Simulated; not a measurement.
The numbers below are computed, except where a source is named.
Ta4+, 69 electrons, occupied as [Xe] 4f14 5d1.

Level of theory: non-relativistic Kohn-Sham, PBE, spin-polarised, spherical densities, point nucleus; open shells are filled with parallel spins first (spin-orbit coupling, left out, can overturn this in heavy ions); relativity is left out, which matters for an element this heavy (a radial shooting solver on a logarithmic mesh with Libxc functionals).

Energy parts (hartree):
| part | energy |
|---|---|
| total | -14800.5100 |
| kinetic | 14796.6839 |
| electron-nucleus | -35139.3485 |
| Hartree | 5840.7837 |
| exchange-correlation | -298.6291 |

Orbitals (lengths in bohr, moments of r in powers of bohr; <r^-3> diverges for s and p1/2):
orbital  occ.  eigenvalue (hartree)  <r^-3>       <r^4>
1s up       1             -2278.659       -   8.353e-07
1s down     1             -2278.659       -   8.353e-07
2s up       1             -374.6081       -   0.0001367
2s down     1             -374.6058       -   0.0001367
2p up       3             -358.9002   13590  0.00008612
2p down     3             -358.8985   13590  0.00008612
3s up       1             -86.26028       -    0.004797
3s down     1             -86.25977       -    0.004797
3p up       3             -79.00757    2894    0.004291
3p down     3             -79.00699    2894    0.004291
3d up       5             -65.49124   508.9    0.002933
3d down     5             -65.48995   508.9    0.002933
4s up       1             -18.29924       -      0.1141
4s down     1             -18.29780       -      0.1141
4p up       3             -15.28909   653.6      0.1268
4p down     3             -15.28755   653.5      0.1267
4d up       5              -9.81690   98.94      0.1651
4d down     5              -9.81493   98.95      0.1649
4f up       7              -2.73328   18.24      0.5230
4f down     7              -2.72881   18.28      0.5134
5s up       1              -3.74159       -       3.647
5s down     1              -3.71659       -       3.614
5p up       3              -2.87455   94.46       5.507
5p down     3              -2.84585   95.40       5.464
5d up       1              -1.56590   8.567       17.84
5d down     0              -1.53219   8.628       17.83

The highest occupied level is 5d up at -42.610 eV. Spin moment in Bohr magnetons: 1. Summed over all electrons, <r^2> = 31.01 bohr^2, which gives a Langevin (diamagnetic) susceptibility term of -24.6 x 10^-6 cm^3/mol.

Run on one thread of a shared host, so times are rough (Arm Neoverse N1): 0.29 s of CPU time, 0.29 s wall, 14 iterations on 2476 mesh points.
